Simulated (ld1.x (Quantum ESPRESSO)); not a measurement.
**Scattering properties, PAW potential for scandium (Sc)**

```
Element                 : scandium
Generator               : ld1.x (Quantum ESPRESSO) 7.5
Type                    : PAW
Functional              : LDA (PZ)
Relativity              : scalar-relativistic
Frozen core             : [Ar]
Valence charge          : 3
Reference configuration : 3d1 4s1.75 4p0.25
Partial waves           : 4s (bound): rcut 2.65, rcutus 3.25 bohr; 4s channel at 3.6 Ry: rcut 2.65, rcutus 3.25 bohr; 4p (bound): rcut 3.60, rcutus 4.75 bohr; 4p channel at 4.4 Ry: rcut 3.60, rcutus 4.75 bohr; 3d (bound): rcut 2.55, rcutus 2.85 bohr; 3d channel at 0.35 Ry: rcut 2.55, rcutus 2.85 bohr
Local potential         : all-electron potential smoothed inside 2.60 bohr (lloc = -2)
Core correction         : Bessel-smoothed model core, default radius (core density twice the valence density)
Augmentation charge     : PSQ, inside the norm-conserving radii
```

The phase is arctan(r·u′/u) with u = r·R(r), unwrapped; energies in Ry, scanned from -2 to 5 Ry. A pole is an energy at which the radial function vanishes at the test radius. The pseudo phase is shifted by a multiple of π to meet the all-electron one at the reference energy, and phase errors are pseudo minus all-electron; the curves can meet again beyond the range given. Levels narrower than the energy grid can be missing from the lists of poles.

```
channel  radius (bohr)  reference energy (Ry)  poles, all-electron            poles, pseudo  unbroken range about the reference energy with phases within 0.05 rad  phase error 1 Ry above the reference energy (rad)
      s           5.14                  -0.33    -0.17, 1.61, 4.42  -0.17, 1.58, 4.30, 4.91                                                              below 0.5                                             -0.091
      p           5.14                  -0.12     0.20, 2.04, 4.87               0.34, 4.75                                                            -0.2 to 0.1                                             +0.636
      d           5.14                  -0.27    -0.25, 0.88, 2.79        -0.25, 0.88, 2.87                                                              below 1.6                                             +0.000
```

Note: ghost state, extra bound levels that the all-electron valence spectrum of the same l lacks: p at -120.7 eV. A true bound ghost makes a file unfit for plane-wave use.

Phases in the d channel:

| E (Ry) | all-electron | pseudo |
| --- | --- | --- |
| -2.00 | 1.432 | 1.432 |
| -1.76 | 1.423 | 1.423 |
| -1.52 | 1.412 | 1.412 |
| -1.28 | 1.397 | 1.397 |
| -1.04 | 1.377 | 1.377 |
| -0.80 | 1.348 | 1.348 |
| -0.56 | 1.298 | 1.298 |
| -0.32 | 0.987 | 0.987 |
| -0.08 | -1.936 | -1.936 |
| 0.16 | -2.419 | -2.419 |
| 0.40 | -4.114 | -4.114 |
| 0.64 | -4.572 | -4.572 |
| 0.88 | -4.712 | -4.712 |
| 1.12 | -4.808 | -4.806 |
| 1.36 | -4.931 | -4.927 |
| 1.60 | -5.316 | -5.279 |
| 1.84 | -7.188 | -7.101 |
| 2.08 | -7.641 | -7.621 |
| 2.32 | -7.756 | -7.744 |
| 2.56 | -7.815 | -7.804 |
| 2.80 | -7.856 | -7.844 |
| 3.04 | -7.892 | -7.877 |
| 3.28 | -7.933 | -7.910 |
| 3.52 | -7.992 | -7.949 |
| 3.76 | -8.122 | -8.009 |
| 4.00 | -8.807 | -8.135 |
| 4.24 | -10.569 | -8.679 |
| 4.48 | -10.817 | -10.426 |
| 4.72 | -10.896 | -10.765 |
| 4.96 | -10.938 | -10.863 |

Run time: the run behind this took 2.8 s (wall time) on one thread (processor not recorded).
